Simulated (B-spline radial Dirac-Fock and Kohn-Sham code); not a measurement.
# X-ray scattering factor of Zr¹²⁺

System: the Zr¹²⁺ ion, configuration 1s2 2s2 2p6 3s2 3p6 3d10.

The run's input, task.json:

```json
{"items": [{
  "Z": 40,
  "q": 12,
  "cfg": [[1, 0, 2], [2, 0, 2], [2, 1, 6], [3, 0, 2], [3, 1, 6], [3, 2, 10]],
  "A": 90,
  "rrms": 4.2694,
  "do": ["scatter"],
  "s": [0.0, 0.04, 0.05, 0.07, 0.08, 0.1, 0.13, 0.17, 0.21, 0.27, 0.34, 0.43, 0.55, 0.7, 0.89, 1.12, 1.42, 1.81, 2.29, 2.9, 3.68, 4.67, 5.92],
  "pz": [0, 0.1, 0.2, 0.3, 0.4, 0.5, 0.6, 0.8, 1.0, 1.2, 1.4, 1.6, 1.8, 2.0, 2.5, 3.0, 4.0, 5.0, 7.0, 10.0, 15.0, 20.0, 30.0, 40.0, 60.0, 100.0],
  "hv_scatter": [2000, 5000, 8047.8, 10000, 17479.3, 20000, 100000, 200000]
}]}
```

Run with: `python xray_run.py task.json out`

Calculated with a B-spline atomic structure program, using Dirac-Fock orbitals of the configuration average with a finite nucleus. f₀ is the Fourier transform of the spherical electron density, S the Waller-Hartree incoherent function, and s = sin θ/λ. The electron scattering factor follows from the Mott-Bethe formula f_e = 0.023934 Å⁻¹·(Z − f₀)/s².

```
s (Å⁻¹)      f₀       S  f_e (Å)
      0  28.000   0.000        –
   0.04  27.948   0.046  180.287
   0.05  27.918   0.071  115.665
   0.07  27.840   0.139   59.394
   0.08  27.792   0.182   45.655
    0.1  27.676   0.282   29.497
   0.13  27.455   0.473   17.766
   0.17  27.077   0.797   10.702
   0.21  26.610   1.195    7.267
   0.27  25.758   1.910    4.676
   0.34  24.569   2.886    3.195
   0.43  22.810   4.291    2.225
   0.55  20.248   6.271    1.563
    0.7  17.036   8.695    1.122
   0.89  13.444  11.451    0.802
   1.12  10.203  14.216    0.569
   1.42   7.662  16.985    0.384
   1.81   6.054  19.539    0.248
   2.29   4.973  21.686    0.160
    2.9   3.844  23.525    0.103
   3.68   2.670  24.978    0.066
   4.67   1.788  25.973    0.042
   5.92   1.309  26.643    0.026
```

f₀ starts at the number of electrons, 28, and has fallen to half at s ≈ 0.86 Å⁻¹. The sum of ⟨r²⟩ over the electrons is 4.441 bohr². For an ion f_e diverges as s goes to zero, because of the net charge.
